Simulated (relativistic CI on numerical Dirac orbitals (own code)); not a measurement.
## The 27-electron sequence from Fr⁶⁰⁺ to Lr⁷⁶⁺

Calculated at this level of theory: Dirac-Coulomb-Breit CI, KLI orbitals optimised for each configuration, model QED (radiative potential, 1s self-energy scaled to tabulated hydrogen-like ionisation energies), unscaled Slater integrals (own radial code, finite nucleus).

CI space (outside the closed core [Ne]): 3s2 3p6 3d9, 3s2 3p5 3d10, 3s 3p6 3d10, 3s2 3p6 3d8 4s, 3s2 3p6 3d8 4p, 3s2 3p6 3d8 4d, 3s2 3p6 3d7 4s2, 3s2 3p6 3d6 4s2 4p, 3s2 3p6 3d6 4s2 4d. Double excitations out of closed p, d and f shells are left out; levels of such configurations are missing from the list, as are those of other unlisted configurations, and high levels can miss mixing partners.

Energies above each ion's lowest level, in eV. Levels are followed by their leading LS label, which can pass from one level to another where the coupling changes.

```csv
Ion,3s2 3p6 3d9 2D_5/2,3s2 3p6 3d9 2D_3/2,3s2 3p5 3d10 2P°_3/2,3s2 3p5 3d10 2P°_1/2,3s 3p6 3d10 2S_1/2
Fr⁶⁰⁺,0,145.5,625.08,1323.1,1636
Ra⁶¹⁺,0,153.63,640.77,1380.9,1700
Ac⁶²⁺,0,162.1,656.84,1441.3,1766.8
Th⁶³⁺,0,170.92,673.3,1504.3,1836.1
Pa⁶⁴⁺,0,180.1,690.14,1570.2,1908.5
Cm⁶⁹⁺,0,231.84,780.69,1946,2317.3
Bk⁷⁰⁺,0,243.42,800.15,2031.5,2409.7
Cf⁷¹⁺,0,255.44,820.07,2120.8,2505.8
Es⁷²⁺,0,267.91,840.48,2214.2,2606
Fm⁷³⁺,0,280.85,861.39,2311.8,2710.3
Md⁷⁴⁺,0,294.26,882.8,2413.9,2819.2
No⁷⁵⁺,0,308.15,904.74,2520.6,2932.7
Lr⁷⁶⁺,0,322.55,927.22,2632.1,3050.8
```

The lowest level keeps the configuration 3s2 3p6 3d9 and J = 5/2 throughout.

Between Z = 100 and 103 the energy of 3s2 3p6 3d9 2D_3/2 follows a local power law Z^4.7. For orientation: electrostatic splittings inside a shell grow about linearly with the screened charge, excitations that change n as its square, and fine structure as its fourth power; written in Z itself the exponents are larger, since the screened charge grows faster in proportion.

Cost: 13 timed runs behind this took 0.62 to 0.78 s of wall time each (median 0.68 s), on one thread of AMD EPYC 7R43 (Zen 3). The hosts were shared with other jobs, which can slow a run.
